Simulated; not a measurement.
Basis sets compared for SbH2(tBu) (C₄H₁₁Sb). The state is a singlet with charge 0. Geometry r2SCAN-D4/def2-SVP. The program on 4 threads of Arm Neoverse V2 on a shared host; times are rough, and most runs start from earlier orbitals.

```xyz
16

C    -0.065    0.013    0.113
C     0.649   -0.334    1.421
C    -0.875    1.300    0.273
C     0.944    0.154   -1.024
Sb   -1.519   -1.636   -0.308
H    -1.797   -1.099   -1.919
H    -0.289   -2.707   -0.855
H     1.357    0.474    1.687
H    -0.055   -0.443    2.263
H     1.231   -1.266    1.340
H    -1.615    1.229    1.087
H    -1.410    1.568   -0.653
H    -0.198    2.141    0.517
H     0.455    0.392   -1.982
H     1.538   -0.762   -1.165
H     1.649    0.977   -0.795
```

In the def2 sets Sb takes a core potential; there is no spin–orbit coupling. Another isomer (singlet) lies 0.35 eV lower at PBE0-D4/def2-TZVP; other spin states weren't run for this one.

Binding counts from free atoms (C triplet, Sb quartet, H doublet) in the same basis, without a counterpoise term.

```json
{"level": "PBE-D4/def2-SVP", "functions": "137", "energy (Eh)": "-398.9315", "HOMO (eV)": "-5.65", "LUMO (eV)": "-0.92", "binding per atom (eV)": "3.81", "wall time": "1.4 s"}
{"level": "PBE0-D4/def2-SVP", "functions": "137", "energy (Eh)": "-398.9801", "HOMO (eV)": "-6.67", "LUMO (eV)": "-0.15", "binding per atom (eV)": "3.77", "wall time": "2 s"}
```

(1) Estimate the rows for PBE-D4/def2-TZVP (with forces), PBE0-D4/def2-TZVP.

Answers

(1) 
```json
{"level": "PBE-D4/def2-TZVP (with forces)", "functions": "240", "energy (Eh)": "-399.1140", "HOMO (eV)": "-5.75", "LUMO (eV)": "-1.14", "binding per atom (eV)": "3.79", "wall time": "3.5 s"}
{"level": "PBE0-D4/def2-TZVP", "functions": "240", "energy (Eh)": "-399.1563", "HOMO (eV)": "-6.73", "LUMO (eV)": "-0.38", "binding per atom (eV)": "3.74", "wall time": "4.8 s"}
```
